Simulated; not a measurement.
Relaxed structures of C₂H₆B₂, closed shell (PBE0-D4/def2-TZVP; forces vanish, vibrations not checked; lower isomers may exist, and structures with a doubtful reference or unclear bonds are left out; Å). Program: an electronic-structure code. Basis: def2-TZVPP. Cores are frozen in the correlated methods.

(1) Rank them by CCSD(T) energy, lowest first, and give each one's height above the lowest. Links in brackets join atoms within 1.22 times the sum of their covalent radii (1.1 for two metals). (An estimate is asked for; the value comes from the calculation.)
A.
C₂H₆B₂ ([CH2][CH][B]12[H][BH]1[H]2)
```
10
angstrom
B -0.4628 1.6312 0.6986
B -0.4061 0.1868 0.4488
C -0.2342 -1.3147 0.2312
C 0.2598 -1.8835 -0.8681
H -0.4299 2.7906 0.8908
H 0.3426 1.1076 -0.2289
H 0.1515 0.8137 1.5425
H -0.5835 -1.9693 1.0282
H 0.3145 -2.9614 -0.9770
H 0.6216 -1.2954 -1.7056
```
B.
C₂H₆B₂ ([BH2][BH][CH][CH2])
```
10
angstrom
B -0.0280 1.7822 0.0115
B -0.1245 0.3819 0.8639
C -0.0336 -1.0813 0.3791
C 0.1448 -1.3995 -0.9081
H -1.0022 2.3384 -0.4181
H 1.0086 2.3708 -0.1361
H -0.2926 0.5726 2.0478
H -0.1154 -1.9044 1.0872
H 0.2080 -2.4280 -1.2543
H 0.2349 -0.6328 -1.6729
```
C.
C₂H₆B₂ ([BH2][B][CH][CH3])
```
10
angstrom
B -0.6263 1.7332 0.8529
B -0.2872 0.2066 0.5300
C 0.0045 -1.1410 0.2879
C 0.3617 -1.8181 -0.9939
H -0.6241 2.5675 -0.0055
H 1.3433 -2.2976 -0.9186
H -0.8922 2.0824 1.9669
H -0.0364 -1.7880 1.1677
H -0.3572 -2.6104 -1.2274
H 0.3872 -1.1260 -1.8359
```
D.
C₂H₆B₂ ([BH2][C]([BH2])[CH2])
```
10
angstrom
B 0.2190 1.6896 -0.6815
B -0.0896 0.2136 1.3840
C 0.0617 0.2597 -0.1578
C 0.0351 -0.9187 -0.8015
H -0.7435 2.3565 -0.9365
H 1.3001 2.2028 -0.7429
H -0.2197 -0.8531 1.9129
H -0.0808 1.2040 2.0599
H -0.0871 -1.8484 -0.2526
H 0.1316 -1.0102 -1.8814
```

No T1 diagnostic of these runs exceeds 0.016. The restricted Hartree–Fock reference is unstable towards an unrestricted one at one or more of these structures.

Results:

(1) By the calculation: D (0.00 kcal/mol), B (3.61 kcal/mol), A (6.09 kcal/mol), C (8.07 kcal/mol). Heights count from the lowest.

For scale, one of the runs: CCSD(T)/def2-TZVPP, 208 basis functions, launched by `dft run in.yaml --threads 2 --pin off --events-out ev --progress --plain --max-ram 4352MiB`. Time: 33 s of wall clock on 2 CPU threads of an Intel Xeon 6975P-C; the host was shared. Peak host memory: 3.1 GiB.
